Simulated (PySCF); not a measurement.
Au, charge -1, singlet (a state made from the parent by changing its charge) (core potentials on Au).

PySCF was given this input:
```python
from pyscf import gto, scf, dft

mol = gto.M(
    atom='''
Au    0.000000    0.000000    0.000000
''',
    basis='def2-tzvp',
    ecp={'Au': 'def2-tzvp'},
    charge=-1,
    spin=0,
    verbose=3,
)

mf = dft.RKS(mol)
mf.xc = 'm062x'
mf.kernel()
mf.analyze()
```

### Question
What is the computed HOMO energy (M062X/def2-TZVP run with PySCF)?

### Answer
-0.12 eV. This isn't minus the electron affinity of gold: Au⁻ is bound far more strongly than this orbital energy suggests. M06-2X was also fitted to main-group chemistry and isn't meant for transition metals such as gold.

### Question
What is the computed total energy (M062X/def2-TZVP)?

### Answer
-135.6618 Eh

### Question
What is the computed HOMO-LUMO gap (M062X/def2-TZVP)?

### Answer
5.52 eV. The LUMO lies above zero, so it is unbound and its energy is set by the basis, which has no diffuse functions. The gap would shrink with diffuse functions and is no excitation energy of the anion.

### Question
Give the number of basis functions at the level M062X/def2-TZVP.

### Answer
40
